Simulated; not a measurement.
Fm52+, 48 electrons, occupied as [Kr] 4d10 4f2 (the NIST ground configuration).

All-electron calculation, non-relativistic Kohn-Sham, PBE, spin-polarised, spherical densities, point nucleus; open shells are filled with parallel spins first (spin-orbit coupling, left out, can overturn this in heavy ions); relativity is left out, which matters for an element this heavy. Program: a radial shooting solver on a logarithmic mesh with Libxc functionals.

Energy parts (eV):
| part | energy |
|---|---|
| total | -800740.19 |
| kinetic | 800659.94 |
| electron-nucleus | -1767867.09 |
| Hartree | 177151.26 |
| exchange-correlation | -10684.30 |

Orbitals (lengths in bohr, moments of r in powers of bohr; r(max) is where P^2 peaks; r(90%) holds 90 % of the orbital's charge):
[
 {"orbital": "1s down", "occ.": "1", "eigenvalue (eV)": "-121977.8", "r(max)": "0.01004", "<1/r>": "99.44", "r(90%)": "0.0268"},
 {"orbital": "1s up", "occ.": "1", "eigenvalue (eV)": "-121977.8", "r(max)": "0.01004", "<1/r>": "99.44", "r(90%)": "0.0268"},
 {"orbital": "2s up", "occ.": "1", "eigenvalue (eV)": "-23594.62", "r(max)": "0.05418", "<1/r>": "23.67", "r(90%)": "0.0964"},
 {"orbital": "2s down", "occ.": "1", "eigenvalue (eV)": "-23594.25", "r(max)": "0.05418", "<1/r>": "23.67", "r(90%)": "0.0964"},
 {"orbital": "2p up", "occ.": "3", "eigenvalue (eV)": "-22968.22", "r(max)": "0.04189", "<1/r>": "23.72", "r(90%)": "0.0855"},
 {"orbital": "2p down", "occ.": "3", "eigenvalue (eV)": "-22968.00", "r(max)": "0.04189", "<1/r>": "23.72", "r(90%)": "0.0855"},
 {"orbital": "3s up", "occ.": "1", "eigenvalue (eV)": "-7918.113", "r(max)": "0.1450", "<1/r>": "9.493", "r(90%)": "0.224"},
 {"orbital": "3s down", "occ.": "1", "eigenvalue (eV)": "-7912.350", "r(max)": "0.1450", "<1/r>": "9.497", "r(90%)": "0.224"},
 {"orbital": "3p up", "occ.": "3", "eigenvalue (eV)": "-7614.838", "r(max)": "0.1356", "<1/r>": "9.455", "r(90%)": "0.216"},
 {"orbital": "3p down", "occ.": "3", "eigenvalue (eV)": "-7609.662", "r(max)": "0.1356", "<1/r>": "9.460", "r(90%)": "0.216"},
 {"orbital": "3d up", "occ.": "5", "eigenvalue (eV)": "-7052.354", "r(max)": "0.1054", "<1/r>": "9.391", "r(90%)": "0.193"},
 {"orbital": "3d down", "occ.": "5", "eigenvalue (eV)": "-7048.735", "r(max)": "0.1053", "<1/r>": "9.395", "r(90%)": "0.193"},
 {"orbital": "4s up", "occ.": "1", "eigenvalue (eV)": "-3616.649", "r(max)": "0.3014", "<1/r>": "4.700", "r(90%)": "0.431"},
 {"orbital": "4s down", "occ.": "1", "eigenvalue (eV)": "-3612.298", "r(max)": "0.3015", "<1/r>": "4.696", "r(90%)": "0.432"},
 {"orbital": "4p up", "occ.": "3", "eigenvalue (eV)": "-3473.734", "r(max)": "0.2960", "<1/r>": "4.649", "r(90%)": "0.429"},
 {"orbital": "4p down", "occ.": "3", "eigenvalue (eV)": "-3469.252", "r(max)": "0.2961", "<1/r>": "4.643", "r(90%)": "0.430"},
 {"orbital": "4d up", "occ.": "5", "eigenvalue (eV)": "-3214.198", "r(max)": "0.2795", "<1/r>": "4.549", "r(90%)": "0.421"},
 {"orbital": "4d down", "occ.": "5", "eigenvalue (eV)": "-3209.233", "r(max)": "0.2797", "<1/r>": "4.543", "r(90%)": "0.421"},
 {"orbital": "4f up", "occ.": "2", "eigenvalue (eV)": "-2881.185", "r(max)": "0.2257", "<1/r>": "4.388", "r(90%)": "0.388"},
 {"orbital": "4f down", "occ.": "0", "eigenvalue (eV)": "-2874.756", "r(max)": "0.2259", "<1/r>": "4.385", "r(90%)": "0.388"}
]

The highest occupied level is 4f up at -2881.2 eV. The density falls to 0.001 e/bohr^3 at r = 0.85 bohr. The spin density at the nucleus is -3.973 e/bohr^3 (1s 0.009, 2s -1.917, 3s -8.579, 4s 6.514). The electron density at the nucleus is 7.236e+05 e/bohr^3. For comparison, the ionisation energy in NIST's Atomic Spectra Database is 2850 eV (theoretical). In exact Kohn-Sham theory the highest level is minus the ionisation energy, but local and semilocal functionals leave it too shallow, through self-interaction and a potential that decays too fast; potentials with the right tail come closer. Virial ratio -V/T = 2.00010. Summed over all electrons, <r^2> = 2.356 bohr^2, which gives a Langevin (diamagnetic) susceptibility term of -1.87 x 10^-6 cm^3/mol. Spin moment in Bohr magnetons: 2.

The run behind this needed 0.14 s (wall time) on one thread (processor not recorded).
